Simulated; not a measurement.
Computed with an electronic-structure code on PBE0-D4/def2-TZVP structures; ΔE is electronic, products minus reactants. CCSD(T)/CBS adds triple-zeta CCSD(T) − MP2 to the extrapolated MP2 energy (def2 sets, frozen cores). Each species was taken in one conformer, which may not be the lowest.

Consider the substitution at a C–Si bond: `B[SiH](B)CF` + `OC(F)(F)F` → `FCOC(F)(F)F` + `B[SiH2]B`.

```
      species  HF/def2-TZVPP energy (Eh)
`B[SiH](B)CF`                 -479.68830
  `OC(F)(F)F`                 -411.83765
`FCOC(F)(F)F`                 -549.77370
   `B[SiH2]B`                 -341.74522
```

Problem. Work out ΔE.

Solution. ΔE = (-549.77370) + (-341.74522) − (-479.68830) − (-411.83765) = 0.00703 Eh = +0.19 eV. CCSD(T)/CBS gives +0.33 eV.

Largest T1 diagnostic among the species: 0.015.

In def2-TZVPP, CCSD(T) changes the Hartree–Fock value by +0.09 eV (the triples alone add −0.00 eV) and MP2 changes it by +0.13 eV.

Wall times of runs on species here: CCSD(T)/def2-TZVPP single point (4 runs), 26 s to 5 min each. They ran on 2 to 4 threads of Arm Neoverse V1 (where recorded). Some shared hosts; development build.
